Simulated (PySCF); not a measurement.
# Dipole moment and polarisability of RuCp(CO)2(OMe)

Compound: RuCp(CO)2(OMe), C8H8O3Ru (singlet state).
Structure used (PBE0-D3(BJ)/def2-SVP), in Å, numbered top down from 1:
```xyz
20
C8H8O3Ru angstrom
Ru     0.1381    0.2292   -0.1337
C     -0.5858    0.5512    1.9910
C      0.5610    1.3834    1.7334
C      1.6665    0.5367    1.4677
C      1.2154   -0.8276    1.5555
C     -0.1638   -0.7974    1.8860
H     -1.5880    0.8938    2.2411
H      0.5816    2.4718    1.7646
H      2.6845    0.8617    1.2578
H      1.8239   -1.7194    1.4195
H     -0.8172   -1.6668    1.9409
C      1.3686    0.0759   -1.5165
O      2.1927    0.0240   -2.3125
C     -0.7367    1.6174   -1.0036
O     -1.2392    2.5344   -1.4747
O     -1.0756   -1.2002   -0.8441
C     -1.4464   -1.2201   -2.1676
H     -2.0071   -0.3141   -2.4926
H     -2.1173   -2.0850   -2.3393
H     -0.5927   -1.3346   -2.8735
```

Level: PBE0/def2-SVPD (PySCF), static field, nuclei fixed, core orbitals frozen in the response. The polarisability tensor in these axes (au):

```
x   125.22  -3.56   7.48
y    -3.56 120.78   0.59
z     7.48   0.59 154.85
```

Task: Diagonalise the tensor; give its mean and Δα, where Δα² is half the sum of the squared differences of the eigenvalues.

Result: Principal values 118.28, 125.95 and 156.63 au; mean 133.62 au = 19.80 Å³ = 22.03 × 10⁻⁴⁰ C²·m²/J; Δα = 35.15 au (26 % of the mean).

Task: What is the dipole moment, and where does it point?

Result: (1.45, 0.90, 3.42) D, 3.82 D in size, pointing from the negative to the positive side. Measured along this direction, the outermost atoms are H19 at the negative end and H8 and H9 at the positive end.

Task: Form Σ f/ω² (atomic units) for the 10 lowest TDDFT singlets, given as eV and f, and set it beside the mean polarisability, which is this sum over all singlets: 2.87, 0.0010; 3.39, 0.0086; 4.03, 0.0062; 4.17, 0.0006; 4.23, 0.0005; 4.43, 0.0041; 4.62, 0.0006; 4.69, 0.0114; 4.76, 0.0017; 4.81, 0.0813.

Result: They add up to 4.19 au, 3.1 % of the 133.62 au; the largest single term is 2.60 au, from the state at 4.81 eV. Terms in order: 0.09, 0.56, 0.28, 0.02, 0.02, 0.15, 0.02, 0.38, 0.06, 2.60 au. Higher excitations give the rest. The strengths listed sum to 0.116.

Task: Rayleigh depolarisation ratio (linearly polarised light, static tensor)?

Result: ρ = 3Δα²/(45ᾱ² + 4Δα²) = 3707.5/(803448 + 4943.4) = 0.00459.

Task: Refractivity n − 1 of an ideal gas of it at 500 K and 1 atm, from the electronic α?

Result: N = p/kT = 1.4678 × 10¹⁹ cm⁻³, so n − 1 = 2π × N × 19.80 × 10⁻²⁴ cm³ = 1826 × 10⁻⁶ at long wavelengths, for an ideal gas.

Task: Find the Langevin capture rate constant for NH4+ (18.034 u) meeting this molecule (253.952 u), k = 2.342 × 10⁻⁹ cm³/s × √(α in Å³ / reduced mass in u).

Result: The reduced mass is 16.84 u, so k = 2.54 × 10⁻⁹ cm³/s. The formula leaves out the permanent dipole, which adds to the capture rate.

Task: How large is μ²/3kT at 298 K beside α?

Result: In Gaussian units μ²/3kT = 118.18 Å³ against 19.80 Å³, a ratio of 5.97; the Debye molar polarisation (4π/3)N_A(α + μ²/3kT) is 348.1 cm³/mol, leaving out the vibrational part.

Geometry: PBE0-D3(BJ)/def2-SVP; no solvent, vibrations or thermal averaging. Atoms past krypton carry effective core potentials; spin–orbit coupling is left out.

Timing: the TDDFT PBE0/def2-SVPD run behind this (20 atoms in its input) took 5.1 min of wall time on one thread of AMD EPYC, with a peak memory of 1.6 GiB. The host was shared with other jobs.
